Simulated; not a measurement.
Nudged elastic band run: F3H4NSSi

The input (input.yaml):

```yaml
crystal:
  periodic: [false, false, false]
  atoms:
    - { symbol: Si, position_ang: [-0.18504, 0.444626, 0.041524] }
    - { symbol: "N", position_ang: [0.077511, 0.288683, 1.702248] }
    - { symbol: H, position_ang: [0.016561, 1.072422, 2.352376] }
    - { symbol: H, position_ang: [0.646423, -0.496322, 2.049989] }
    - { symbol: F, position_ang: [0.853521, 1.378387, -0.781731] }
    - { symbol: F, position_ang: [-1.642174, 1.061753, -0.290853] }
    - { symbol: F, position_ang: [-0.078362, -1.037083, -0.622117] }
    - { symbol: S, position_ang: [1.50448, -2.900173, 1.899615] }
    - { symbol: H, position_ang: [0.99993, -2.620644, 0.662773] }
    - { symbol: H, position_ang: [0.278349, -3.287249, 2.34988] }
basis:
  gaussian: { orbitals: def2-SVP }
hamiltonian:
  xc: pbe
neb:
  order_check: false
  images: 7
  f_tol: 0.05
  max_iterations: 60
  final_atoms:
    - { symbol: Si, position_ang: [0.32167255, -0.24757474, -0.79187123] }
    - { symbol: "N", position_ang: [0.14840451, -0.94930746, 2.73542015] }
    - { symbol: H, position_ang: [-0.61568596, -1.46425507, 3.19175722] }
    - { symbol: H, position_ang: [-0.21379346, -0.03655186, 2.42350282] }
    - { symbol: F, position_ang: [1.40048255, 0.64656748, -1.6103406] }
    - { symbol: F, position_ang: [-0.25819006, 0.74121153, 0.38622344] }
    - { symbol: F, position_ang: [-0.92166577, -0.44407068, -1.8170999] }
    - { symbol: S, position_ang: [1.07944023, -1.99698499, 0.02495995] }
    - { symbol: H, position_ang: [0.64421733, -1.55951323, 1.38871065] }
    - { symbol: H, position_ang: [0.88631709, -0.78512098, 3.43244151] }
  initial_path:
    images:
      - { positions_ang: [[-0.18504, 0.444626, 0.041524], [0.077511, 0.288683, 1.702248], [0.016561, 1.072422, 2.352376], [0.646423, -0.496322, 2.049989], [0.853521, 1.378387, -0.781731], [-1.642174, 1.061753, -0.290853], [-0.078362, -1.037083, -0.622117], [1.50448, -2.900173, 1.899615], [0.99993, -2.620644, 0.662773], [0.278349, -3.287249, 2.34988]] }
      - { positions_ang: [[-0.15904167, 0.33576215, 0.03900292], [0.059947, 0.20190503, 1.82633307], [-0.19400315, 0.70193871, 2.45235035], [0.70565203, -0.30733339, 2.21336933], [0.9880628, 1.06761732, -0.72500571], [-1.46716413, 1.11236421, -0.32427067], [-0.24770611, -1.10841042, -0.59478813], [1.47088269, -2.64128997, 1.59735711], [0.91640955, -2.73249394, 0.63817636], [0.39815998, -2.72565969, 2.24117937]] }
      - { positions_ang: [[-0.13304334, 0.22689829, 0.03648183], [0.042383, 0.11512706, 1.95041814], [-0.4045673, 0.33145542, 2.55232471], [0.76488107, -0.11834477, 2.37674966], [1.12260459, 0.75684765, -0.66828041], [-1.29215425, 1.16297542, -0.35768834], [-0.41705021, -1.17973785, -0.56745926], [1.43728538, -2.38240695, 1.29509921], [0.8328891, -2.84434389, 0.61357972], [0.51797096, -2.16407038, 2.13247874]] }
      - { positions_ang: [[-0.107045, 0.11803444, 0.03396075], [0.024819, 0.02834909, 2.07450321], [-0.61513145, -0.03902787, 2.65229906], [0.8241101, 0.07064384, 2.54012999], [1.25714639, 0.44607797, -0.61155512], [-1.11714438, 1.21358662, -0.39110601], [-0.58639432, -1.25106527, -0.5401304], [1.40368807, -2.12352392, 0.99284132], [0.74936866, -2.95619383, 0.58898309], [0.63778194, -1.60248106, 2.02377811]] }
      - { positions_ang: [[-0.08104667, 0.00917058, 0.03143967], [0.007255, -0.05842888, 2.19858828], [-0.8256956, -0.40951116, 2.75227341], [0.88333914, 0.25963246, 2.70351032], [1.39168819, 0.1353083, -0.55482982], [-0.94213451, 1.26419783, -0.42452368], [-0.75573843, -1.3223927, -0.51280153], [1.37009075, -1.8646409, 0.69058342], [0.66584821, -3.06804378, 0.56438645], [0.75759291, -1.04089175, 1.91507747]] }
      - { positions_ang: [[0.01963313, -0.05501575, -0.17438806], [0.04254238, -0.28114853, 2.33279625], [-0.77319319, -0.67319714, 2.86214436], [0.60905599, 0.18558638, 2.63350844], [1.39388678, 0.26312309, -0.81870752], [-0.7711484, 1.13345126, -0.2218369], [-0.79722026, -1.10281219, -0.83887612], [1.29742812, -1.89772692, 0.52417756], [0.66044049, -2.69091114, 0.7704675], [0.78977396, -0.97694906, 2.29441848]] }
      - { positions_ang: [[0.12031294, -0.11920208, -0.38021578], [0.07782976, -0.50386817, 2.46700422], [-0.72069078, -0.93688311, 2.97201532], [0.33477284, 0.1115403, 2.56350657], [1.39608537, 0.39093789, -1.08258521], [-0.60016229, 1.00270468, -0.01915012], [-0.8387021, -0.88323169, -1.16495072], [1.22476549, -1.93081295, 0.35777169], [0.65503277, -2.3137785, 0.97654855], [0.821955, -0.91300637, 2.67375949]] }
      - { positions_ang: [[0.22099274, -0.18338841, -0.58604351], [0.11311713, -0.72658781, 2.60121218], [-0.66818837, -1.20056909, 3.08188627], [0.06048969, 0.03749422, 2.49350469], [1.39828396, 0.51875268, -1.34646291], [-0.42917617, 0.87195811, 0.18353666], [-0.88018394, -0.66365119, -1.49102531], [1.15210286, -1.96389897, 0.19136582], [0.64962505, -1.93664586, 1.1826296], [0.85413605, -0.84906367, 3.0531005]] }
      - { positions_ang: [[0.32167255, -0.24757474, -0.79187123], [0.14840451, -0.94930746, 2.73542015], [-0.61568596, -1.46425507, 3.19175722], [-0.21379346, -0.03655186, 2.42350282], [1.40048255, 0.64656748, -1.6103406], [-0.25819006, 0.74121153, 0.38622344], [-0.92166577, -0.44407068, -1.8170999], [1.07944023, -1.99698499, 0.02495995], [0.64421733, -1.55951323, 1.38871065], [0.88631709, -0.78512098, 3.43244151]] }
```

Launched with:

```bash
$ dft run input.yaml --threads 4 --pin off --max-ram 5120MiB --backend cpu --events-out ev --progress --plain --runs-dir out
```

Output, in part (warnings, iteration lines, the closing report on the highest movable image, with atoms numbered from 0):

```
NEB end point (image 0): max|allowed force component| = 2.349e-2 eV/Å (the criterion of neb.relax_end_points is 1.000e-2)
NEB end point (image 8): max|allowed force component| = 8.757e-3 eV/Å (the criterion of neb.relax_end_points is 1.000e-2)
NEB iter   1: max|band force component| = 5.021e1 eV/Å  barrier→ = 16.4900 eV  barrier← = 16.7260 eV  Δτ_max = 0.2000 Å  (255 SCF iters)
NEB iter   2: max|band force component| = 6.431e0 eV/Å  barrier→ = 2.6659 eV  barrier← = 2.9019 eV  Δτ_max = 0.2000 Å  (229 SCF iters)
NEB iter   3: max|band force component| = 3.262e0 eV/Å  barrier→ = 1.1412 eV  barrier← = 1.3772 eV  Δτ_max = 0.2000 Å  (219 SCF iters)
NEB iter   4: max|band force component| = 3.165e0 eV/Å  barrier→ = 0.8937 eV  barrier← = 1.1298 eV  Δτ_max = 0.2000 Å  (217 SCF iters)
NEB iter   5: max|band force component| = 8.093e-1 eV/Å  barrier→ = 0.8494 eV  barrier← = 1.0854 eV  Δτ_max = 0.2000 Å  (201 SCF iters)
NEB iter   6: max|band force component| = 3.996e0 eV/Å  barrier→ = 0.8674 eV  barrier← = 1.1034 eV  Δτ_max = 0.1008 Å  (212 SCF iters)
NEB iter   7: max|band force component| = 1.129e0 eV/Å  barrier→ = 0.6957 eV  barrier← = 0.9317 eV  Δτ_max = 0.2000 Å  (199 SCF iters)
NEB iter   8: max|band force component| = 1.523e0 eV/Å  barrier→ = 0.4897 eV  barrier← = 0.7257 eV  Δτ_max = 0.1003 Å  (226 SCF iters)
NEB iter   9: max|band force component| = 6.846e-1 eV/Å  barrier→ = 0.4155 eV  barrier← = 0.6515 eV  Δτ_max = 0.1992 Å  (196 SCF iters)
NEB iter  10: max|band force component| = 4.698e-1 eV/Å  barrier→ = 0.4039 eV  barrier← = 0.6399 eV  CI = image 3  Δτ_max = 0.1995 Å  (199 SCF iters)
NEB iter  11: max|band force component| = 7.703e-1 eV/Å  barrier→ = 0.5671 eV  barrier← = 0.8032 eV  CI = image 3  Δτ_max = 0.1003 Å  (197 SCF iters)
NEB iter  12: max|band force component| = 6.234e-1 eV/Å  barrier→ = 0.6740 eV  barrier← = 0.9100 eV  CI = image 3  Δτ_max = 0.1974 Å  (199 SCF iters)
NEB iter  13: max|band force component| = 1.008e0 eV/Å  barrier→ = 0.9184 eV  barrier← = 1.1545 eV  CI = image 3  Δτ_max = 0.1007 Å  (201 SCF iters)
NEB iter  14: max|band force component| = 5.516e-1 eV/Å  barrier→ = 0.9330 eV  barrier← = 1.1690 eV  CI = image 3  Δτ_max = 0.2000 Å  (198 SCF iters)
NEB iter  15: max|band force component| = 4.587e-1 eV/Å  barrier→ = 0.9115 eV  barrier← = 1.1476 eV  CI = image 3  Δτ_max = 0.1995 Å  (198 SCF iters)
NEB iter  16: max|band force component| = 5.290e-1 eV/Å  barrier→ = 0.9338 eV  barrier← = 1.1698 eV  CI = image 3  Δτ_max = 0.1008 Å  (204 SCF iters)
NEB iter  17: max|band force component| = 2.626e-1 eV/Å  barrier→ = 0.8919 eV  barrier← = 1.1280 eV  CI = image 3  Δτ_max = 0.1977 Å  (200 SCF iters)
NEB iter  18: max|band force component| = 2.750e-1 eV/Å  barrier→ = 0.8743 eV  barrier← = 1.1104 eV  CI = image 3  Δτ_max = 0.0997 Å  (202 SCF iters)
NEB iter  19: max|band force component| = 2.245e-1 eV/Å  barrier→ = 0.8714 eV  barrier← = 1.1075 eV  CI = image 3  Δτ_max = 0.1005 Å  (199 SCF iters)
NEB iter  20: max|band force component| = 2.201e-1 eV/Å  barrier→ = 0.8674 eV  barrier← = 1.1034 eV  CI = image 3  Δτ_max = 0.1015 Å  (201 SCF iters)
NEB iter  21: max|band force component| = 2.601e-1 eV/Å  barrier→ = 0.8667 eV  barrier← = 1.1027 eV  CI = image 3  Δτ_max = 0.0505 Å  (204 SCF iters)
NEB iter  22: max|band force component| = 1.701e-1 eV/Å  barrier→ = 0.8664 eV  barrier← = 1.1024 eV  CI = image 3  Δτ_max = 0.0503 Å  (195 SCF iters)
NEB iter  23: max|band force component| = 1.798e-1 eV/Å  barrier→ = 0.8658 eV  barrier← = 1.1018 eV  CI = image 3  Δτ_max = 0.0502 Å  (201 SCF iters)
NEB iter  24: max|band force component| = 2.503e-1 eV/Å  barrier→ = 0.8655 eV  barrier← = 1.1015 eV  CI = image 3  Δτ_max = 0.0502 Å  (203 SCF iters)
NEB iter  25: max|band force component| = 2.089e-1 eV/Å  barrier→ = 0.8653 eV  barrier← = 1.1013 eV  CI = image 3  Δτ_max = 0.0502 Å  (204 SCF iters)
NEB iter  26: max|band force component| = 2.298e-1 eV/Å  barrier→ = 0.8652 eV  barrier← = 1.1012 eV  CI = image 3  Δτ_max = 0.1005 Å  (194 SCF iters)
NEB iter  27: max|band force component| = 2.115e-1 eV/Å  barrier→ = 0.8651 eV  barrier← = 1.1011 eV  CI = image 3  Δτ_max = 0.0986 Å  (189 SCF iters)
NEB iter  28: max|band force component| = 2.294e-1 eV/Å  barrier→ = 0.8651 eV  barrier← = 1.1011 eV  CI = image 3  Δτ_max = 0.1005 Å  (185 SCF iters)
NEB iter  29: max|band force component| = 2.273e-1 eV/Å  barrier→ = 0.8650 eV  barrier← = 1.1011 eV  CI = image 3  Δτ_max = 0.1005 Å  (193 SCF iters)
NEB iter  30: max|band force component| = 2.228e-1 eV/Å  barrier→ = 0.8650 eV  barrier← = 1.1010 eV  CI = image 3  Δτ_max = 0.0997 Å  (183 SCF iters)
NEB iter  31: max|band force component| = 1.837e-1 eV/Å  barrier→ = 0.8649 eV  barrier← = 1.1009 eV  CI = image 3  Δτ_max = 0.0994 Å  (181 SCF iters)
NEB iter  32: max|band force component| = 1.578e-1 eV/Å  barrier→ = 0.8649 eV  barrier← = 1.1009 eV  CI = image 3  Δτ_max = 0.0995 Å  (182 SCF iters)
NEB iter  33: max|band force component| = 2.093e-1 eV/Å  barrier→ = 0.8648 eV  barrier← = 1.1009 eV  CI = image 3  Δτ_max = 0.0500 Å  (182 SCF iters)
NEB iter  34: max|band force component| = 1.787e-1 eV/Å  barrier→ = 0.8648 eV  barrier← = 1.1008 eV  CI = image 3  Δτ_max = 0.0499 Å  (181 SCF iters)
NEB iter  35: max|band force component| = 9.055e-2 eV/Å  barrier→ = 0.8647 eV  barrier← = 1.1008 eV  CI = image 3  Δτ_max = 0.0718 Å  (183 SCF iters)
NEB iter  36: max|band force component| = 1.000e-1 eV/Å  barrier→ = 0.8647 eV  barrier← = 1.1007 eV  CI = image 3  Δτ_max = 0.0294 Å  (188 SCF iters)
NEB iter  37: max|band force component| = 5.117e-2 eV/Å  barrier→ = 0.8647 eV  barrier← = 1.1007 eV  CI = image 3  Δτ_max = 0.0359 Å  (194 SCF iters)
NEB iter  38: max|band force component| = 4.899e-2 eV/Å  barrier→ = 0.8647 eV  barrier← = 1.1007 eV  CI = image 3  Δτ_max = 0.0000 Å  (397 SCF iters)
Total energy: -28392.07608941 eV, -1043.3895514453 hartree
Atom 0 at     0.079246    -0.138138     0.159902 Å, force     0.018629     0.008438    -0.003315 eV/Å
Atom 1 at     0.119652    -0.178651     2.000059 Å, force    -0.007478    -0.006742    -0.001527 eV/Å
Atom 2 at    -0.814377    -0.316186     2.416253 Å, force     0.000618     0.000603     0.003720 eV/Å
Atom 3 at     0.517972     0.679731     2.412789 Å, force     0.002188    -0.000458    -0.001634 eV/Å
Atom 4 at     1.449190     0.420995    -0.507783 Å, force    -0.003579     0.013158    -0.005660 eV/Å
Atom 5 at    -0.835088     1.215075    -0.013585 Å, force    -0.000546    -0.001917     0.000641 eV/Å
Atom 6 at    -0.954848    -1.192479    -0.522163 Å, force     0.004876    -0.004994     0.005802 eV/Å
Atom 7 at     1.535742    -2.232918     0.740389 Å, force    -0.012763    -0.006624    -0.006651 eV/Å
Atom 8 at     0.468061    -3.077939     0.784399 Å, force     0.003985    -0.006383     0.005661 eV/Å
Atom 9 at     0.905649    -1.275090     1.893444 Å, force    -0.005932     0.004919     0.002963 eV/Å
Dipole moment:    -0.255485     0.057652     0.831112 e Å
```

It converged. The profile has 2 maxima (images 3, 5) with wells between them (image 4): this band takes more than one step, which may be the mechanism or a detour left from its start path. A vibrational analysis at the climbing image gives one clearly imaginary mode, 815i cm⁻¹: a first-order saddle point. The orbitals stay closed-shell, which can raise the energy where a bond breaks towards radicals; this wasn't checked here.

Final band (atoms are numbered from 1 in the order of the input):

| image | path coordinate (Å) | energy (kJ/mol) | Si1–N2 (Å) | S8–H10 (Å) | Si1–S8 (Å) |
| --- | --- | --- | --- | --- | --- |
| 0 | 0.00 | 0.0 | 1.69 | 1.36 | 4.18 |
| 1 | 1.70 | 6.3 | 1.69 | 1.36 | 3.92 |
| 2 | 3.39 | 10.6 | 1.71 | 1.37 | 4.07 |
| 3 | 5.09 | 83.4 | 1.84 | 1.63 | 2.62 |
| 4 | 7.19 | -9.0 | 2.07 | 2.38 | 2.20 |
| 5 | 9.30 | 32.6 | 2.02 | 2.62 | 2.24 |
| 6 | 11.40 | -4.6 | 2.18 | 2.99 | 2.17 |
| 7 | 13.51 | -19.1 | 3.37 | 3.79 | 2.08 |
| 8 | 15.61 | -22.8 | 3.60 | 3.62 | 2.07 |

The run took 5.1 min on 4 threads of Arm Neoverse V1, with other jobs on the host, peak memory 0.18 GiB.
